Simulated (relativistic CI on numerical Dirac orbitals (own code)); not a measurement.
## Fm65+: computed level list

Computed by Dirac-Coulomb-Breit CI, orbitals from a KLI potential per configuration, QED by a radiative potential, unscaled Slater integrals (own radial code, finite nucleus).

CI space (outside the closed core [Ar] 3d10): 4s2.4p5, 4s2.4p4.4d, 4s.4p6, 4s2.4p4.4f, 4s.4p5.4d, 4s.4p5.4f, 4s2.4p3.4d.4f, 4s.4p4.4d2, 4p6.4d, 4p6.4f, 4s.4p4.4f2, 4s2.4p4.5s, 4p5.4d.4f, 4s2.4p3.4f.5s, 4s2.4p4.5p, 4s.4p4.4d.5s, 4p6.5s, 4s2.4p4.5d, 4s.4p5.5s, 4s2.4p4.5f, 4s2.4p4.5g, 4s.4p5.5p, 4p5.4f.5s, 4s.4p5.5d, 4s2.4p4.6s, 4s.4p5.5f, 4s2.4p4.6p, 4s2.4p3.4d2, 4s2.4p2.4d3, 4s2.4p2.4d2.4f, 4s.4p3.4d3, 4s.4p3.4d2.4f, 4s2.4p2.4d2.5s, 4p5.4d2, 4p4.4d3, 4p4.4d2.4f, 4p4.4d2.5s, 4p5.4d.5s, 4p4.4d.4f.5s, 4p4.4d.5s2, 4s2.4p3.5s2, 4s2.4p2.4d.5s2, 4s2.4p2.4f.5s2, 4s.4p3.4d.5s2, 4s.4p3.4f.5s2. Double excitations out of closed p, d and f shells are left out; levels of such configurations are missing from the list, as are those of other unlisted configurations, and high levels can miss mixing partners. These lack a partner that the ground configuration has and come out too high: 4s2.4p4.5p, 4s2.4p4.5d, 4s.4p5.5s, 4s2.4p4.5f, 4s2.4p4.5g.

The lowest level is 4s2.4p5 2P°_3/2, with 99 % of that term; Hund's rules for 4s2.4p5 give 2P° with J = 3/2, in agreement.

| No. | Configuration | Term | J | E (Ry) | % | Landé g | jj configuration (%) |
| --- | --- | --- | --- | --- | --- | --- | --- |
| 1 | 4s2.4p5 | 2P° | 3/2 | 0.0000 | 99 | 1.323 | 4p3/2^3 (99) |
| 2 | 4p4(3P).4d | 4D | 3/2 | 18.0576 | 34 | 1.178 | 4p3/2^2 4d3/2 (99) |
| 3 | 4p4(3P).4d | 4D | 5/2 | 18.4542 | 34 | 1.158 | 4p3/2^2 4d3/2 (98) |
| 4 | 4p4(3P).4d | 4P | 1/2 | 18.4790 | 52 | 1.760 | 4p3/2^2 4d3/2 (99) |
| 5 | 4p4(3P).4d | 2F | 7/2 | 18.6008 | 37 | 1.100 | 4p3/2^2 4d3/2 (99) |
| 6 | 4p4(1S).4d | 2D | 3/2 | 19.5996 | 65 | 0.826 | 4p3/2^2 4d3/2 (99) |
| 7 | 4p4(1D).4d | 2F | 7/2 | 25.1010 | 49 | 1.246 | 4p3/2^2 4d5/2 (99) |
| 8 | 4p4(3P).4d | 4F | 9/2 | 25.2096 | 67 | 1.251 | 4p3/2^2 4d5/2 (100) |
| 9 | 4p4(3P).4d | 2P | 1/2 | 25.7146 | 61 | 1.128 | 4p3/2^2 4d5/2 (98) |
| 10 | 4p4(1S).4d | 2D | 5/2 | 26.7057 | 56 | 1.205 | 4p3/2^2 4d5/2 (99) |
| 11 | 4p4(3P).4d | 2P | 3/2 | 27.3359 | 43 | 1.205 | 4p3/2^2 4d5/2 (98) |
| 12 | 4p4(3P).4d | 2D | 5/2 | 27.7191 | 60 | 1.191 | 4p3/2^2 4d5/2 (97) |
| 13 | 4s2.4p5 | 2P° | 1/2 | 35.4764 | 99 | 0.649 | 4p1/2 4p3/2^4 (99) |
| 14 | 4p3(2P°).4d2(3F) | 4F° | 3/2 | 36.9108 | 28 | 0.891 | 4p3/2 4d3/2^2 (99) |
| 15 | 4p3(2P°).4d2(3F) | 4F° | 5/2 | 37.3263 | 23 | 0.981 | 4p3/2 4d3/2^2 (98) |
| 16 | 4p3(2P°).4d2(3F) | 4D° | 1/2 | 37.3304 | 47 | 0.218 | 4p3/2 4d3/2^2 (99) |
| 17 | 4p3(2P°).4d2(3F) | 2G° | 7/2 | 37.4186 | 26 | 1.034 | 4p3/2 4d3/2^2 (98) |
| 18 | 4p3(2P°).4d2(1S) | 2P° | 3/2 | 38.5080 | 22 | 1.357 | 4p3/2 4d3/2^2 (98) |
| 19 | 4p3(2P°).4d2(3F) | 4G° | 9/2 | 43.8662 | 32 | 1.170 | 4p3/2 4d3/2 4d5/2 (99) |
| 20 | 4s2.4p3.4d2 | 2F° | 7/2 | 44.0449 | 22 | 1.194 | 4p3/2 4d3/2 4d5/2 (97) |
| 21 | 4p3(2P°).4d2(3P) | 4D° | 5/2 | 44.5416 | 26 | 1.413 | 4p3/2 4d3/2 4d5/2 (98) |
| 22 | 4p3(2P°).4d2(3F) | 2F° | 5/2 | 44.6221 | 25 | 1.073 | 4p3/2 4d3/2 4d5/2 (92) |
| 23 | 4p3(2P°).4d2(3F) | 4D° | 3/2 | 44.6412 | 33 | 1.108 | 4p3/2 4d3/2 4d5/2 (95) |
| 24 | 4p3(2D°).4d2(3P) | 4P° | 1/2 | 44.6474 | 41 | 1.606 | 4p3/2 4d3/2 4d5/2 (97) |
| 25 | 4p3(2P°).4d2(1G) | 2H° | 11/2 | 44.7297 | 40 | 1.138 | 4p3/2 4d3/2 4d5/2 (98) |
| 26 | 4p3(2P°).4d2(1G) | 2F° | 7/2 | 44.8821 | 29 | 1.093 | 4p3/2 4d3/2 4d5/2 (90) |
| 27 | 4p3(2P°).4d2(1G) | 2G° | 9/2 | 45.2264 | 26 | 1.068 | 4p3/2 4d3/2 4d5/2 (66) |
| 28 | 4p3(2P°).4d2(3F) | 2G° | 7/2 | 45.5376 | 18 | 1.117 | 4p3/2 4d3/2 4d5/2 (86) |
| 29 | 4p3(2P°).4d2(3P) | 2D° | 5/2 | 45.7584 | 23 | 1.098 | 4p3/2 4d3/2 4d5/2 (92) |
| 30 | 4p3(2P°).4d2(3P) | 2P° | 3/2 | 46.0151 | 22 | 1.277 | 4p3/2 4d3/2 4d5/2 (95) |
| 31 | 4p3(2P°).4d2(1G) | 2F° | 5/2 | 46.1859 | 29 | 1.009 | 4p3/2 4d3/2 4d5/2 (83) |
| 32 | 4p3(2D°).4d2(3P) | 4F° | 3/2 | 46.4031 | 25 | 1.052 | 4p3/2 4d3/2 4d5/2 (93) |
| 33 | 4p3(2P°).4d2(3P) | 2P° | 1/2 | 46.6544 | 37 | 0.654 | 4p3/2 4d3/2 4d5/2 (80) |
| 34 | 4p4(1D).4f | 2F° | 5/2 | 47.1234 | 40 | 0.994 | 4p3/2^2 4f5/2 (90) |
| 35 | 4p4(1D).4f | 2D° | 3/2 | 47.3162 | 35 | 0.897 | 4p3/2^2 4f5/2 (88) |
| 36 | 4p4(3P).4f | 4D° | 1/2 | 47.6460 | 53 | 0.290 | 4p3/2^2 4f5/2 (79) |
| 37 | 4p4(3P).4f | 4F° | 7/2 | 47.8278 | 36 | 1.112 | 4p3/2^2 4f5/2 (70) |
| 38 | 4p4(3P).4f | 2G° | 9/2 | 48.5388 | 22 | 1.084 | 4p3/2^2 4f5/2 (65) |
| 39 | 4p4(1S).4f | 2F° | 5/2 | 48.9636 | 45 | 0.964 | 4p3/2^2 4f5/2 (66) |
| 40 | 4p4(3P).4f | 4G° | 11/2 | 49.1146 | 59 | 1.209 | 4p3/2^2 4f7/2 (88) |
| 41 | 4s.4p6 | 2S | 1/2 | 49.2376 | 87 | 1.983 | 4s (87) |
| 42 | 4p4(1D).4f | 2G° | 9/2 | 49.2456 | 49 | 1.186 | 4p3/2^2 4f7/2 (95) |
| 43 | 4p4(3P).4f | 2D° | 3/2 | 49.7740 | 48 | 1.027 | 4p3/2^2 4f7/2 (96) |
| 44 | 4p4(3P).4f | 2F° | 7/2 | 49.8151 | 56 | 1.133 | 4p3/2^2 4f7/2 (79) |
| 45 | 4p4(3P).4f | 2D° | 5/2 | 49.9985 | 36 | 1.092 | 4p3/2^2 4f7/2 (63) |
| 46 | 4p4(1S).4f | 2F° | 7/2 | 50.5468 | 50 | 1.164 | 4p3/2^2 4f7/2 (88) |
| 47 | 4p3(2P°).4d2(3F) | 4G° | 11/2 | 51.9536 | 36 | 1.207 | 4p3/2 4d5/2^2 (87) |
| 48 | 4p3(2P°).4d2(1D) | 2F° | 7/2 | 52.4365 | 27 | 1.215 | 4p3/2 4d5/2^2 (86) |
| 49 | 4p3(2P°).4d2(1D) | 2D° | 5/2 | 52.4454 | 25 | 1.197 | 4p3/2 4d5/2^2 (82) |
| 50 | 4p3(2P°).4d2(3F) | 4F° | 9/2 | 52.7156 | 40 | 1.210 | 4p3/2 4d5/2^2 (96) |
| 51 | 4p4(3P).4d | 4D | 1/2 | 52.9524 | 80 | 0.186 | 4p1/2 4p3/2^3 4d3/2 (97) |
| 52 | 4p3(2P°).4d2(1D) | 2P° | 1/2 | 53.2627 | 48 | 0.938 | 4p3/2 4d5/2^2 (97) |
| 53 | 4p4(3P).4d | 4F | 3/2 | 53.5338 | 35 | 0.912 | 4p1/2 4p3/2^3 4d3/2 (98) |
| 54 | 4p4(3P).4d | 4F | 5/2 | 53.8937 | 49 | 0.977 | 4p1/2 4p3/2^3 4d3/2 (99) |
| 55 | 4p3(2P°).4d2(1S) | 2P° | 3/2 | 53.9224 | 33 | 1.296 | 4p3/2 4d5/2^2 (99) |
| 56 | 4p4(1D).4d | 2G | 7/2 | 53.9936 | 59 | 0.998 | 4p1/2 4p3/2^3 4d3/2 (99) |
| 57 | 4p3(2P°).4d2(3F) | 2D° | 5/2 | 54.3280 | 28 | 1.143 | 4p3/2 4d5/2^2 (95) |
| 58 | 4p3(2P°).4d2(3F) | 2F° | 7/2 | 54.6944 | 29 | 1.157 | 4p3/2 4d5/2^2 (89) |
| 59 | 4p3(2P°).4d2(1S) | 2P° | 3/2 | 54.9756 | 30 | 1.246 | 4p3/2 4d5/2^2 (96) |
| 60 | 4p4(3P).4d | 2D | 5/2 | 55.8379 | 44 | 1.121 | 4p1/2 4p3/2^3 4d3/2 (98) |
| 61 | 4p4(1D).4d | 2P | 3/2 | 55.9542 | 38 | 1.205 | 4p1/2 4p3/2^3 4d3/2 (97) |
| 62 | 4p4(1D).4d | 2P | 1/2 | 56.1120 | 33 | 1.730 | 4p1/2 4p3/2^3 4d3/2 (89) |
| 63 | 4p2(3P).4d3(2D) | 4F | 3/2 | 56.3750 | 33 | 0.754 | 4p1/2^2 4d3/2^3 (98) |
| 64 | 4p4(3P).4d | 4D | 7/2 | 60.2220 | 46 | 1.300 | 4p1/2 4p3/2^3 4d5/2 (99) |
| 65 | 4p4(3P).4d | 2P | 3/2 | 60.6842 | 50 | 1.298 | 4p1/2 4p3/2^3 4d5/2 (99) |
| 66 | 4p4(1D).4d | 2G | 9/2 | 60.9132 | 67 | 1.172 | 4p1/2 4p3/2^3 4d5/2 (99) |
| 67 | 4p4(3P).4d | 2F | 5/2 | 60.9265 | 46 | 1.122 | 4p1/2 4p3/2^3 4d5/2 (99) |
| 68 | 4p4(1D).4d | 2D | 5/2 | 61.2389 | 51 | 1.270 | 4p1/2 4p3/2^3 4d5/2 (99) |
| 69 | 4p4(1D).4d | 2F | 7/2 | 61.6909 | 73 | 1.144 | 4p1/2 4p3/2^3 4d5/2 (99) |
| 70 | 4p4(3P).4d | 2D | 3/2 | 63.3734 | 63 | 0.892 | 4p1/2 4p3/2^3 4d5/2 (96) |

Energies count from the lowest computed level; ° marks odd parity. Percentages are summed over parent terms; the parents shown are those of the largest component, closed shells are left out there. Filled j subshells are mostly left out of the jj labels.

The mean weight of the leading LS term, summed over parents, in these 70 levels is 43 %, and that of the leading jj configuration (from the same eigenvectors) 93 %, so jj coupling describes them better and the LS labels are nominal.

At this charge energies of transitions that change n are usually good to better than 1 %, and those within a shell (Δn = 0) to a few per cent.

LS names give the leading component of a level, which can be under half, so a name can repeat, a term be missing and a line seem to break the LS rules.

Run time: the run behind this took 13 s on one thread of Intel Xeon 6975P-C (Granite Rapids). The host was shared with other jobs.
